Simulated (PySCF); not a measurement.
Working out the ionisation energy of Rn²⁺

Rn²⁺ [Xe] 4f14 5d10 6s2 6p4 (3P) → Rn³⁺ [Xe] 4f14 5d10 6s2 6p3 (4S). All numbers are calculated (PySCF 2.14, scalar relativity through the core potential, in def2-TZVPPD with the def2 core potential (60 electrons) (7s6p4d2f, 59 functions)). Frozen: nothing. Energies in hartree (1 hartree = 27.21139 eV):

```csv
part,Rn²⁺ (lower),Rn³⁺ (upper)
UHF,-286.455269,-285.443218
MP2 opposite-spin,-0.367658,-0.345364
MP2 same-spin,-0.215582,-0.208773
```

Task: What does Hartree-Fock give?

Result: (-285.443218) − (-286.455269) = 1.012051 hartree = 27.539 eV.

Task: What do MP2 and SCS-MP2 (6/5 opposite-spin, 1/3 same-spin) give?

Result: The opposite-spin parts differ by 0.607 eV and the same-spin parts by 0.185 eV. MP2: 27.539 + (0.607) + (0.185) = 28.331 eV. SCS-MP2: 27.539 + 1.2 × (0.607) + (0.185)/3 = 28.329 eV.

Reference: 29.4 ± 1 eV (semi-empirical (NIST evaluation); NIST Atomic Spectra Database, ionization energies), between the lowest levels; spin-orbit coupling is absent from the calculation.

What remains against the reference includes basis incompleteness and correlation beyond second order.
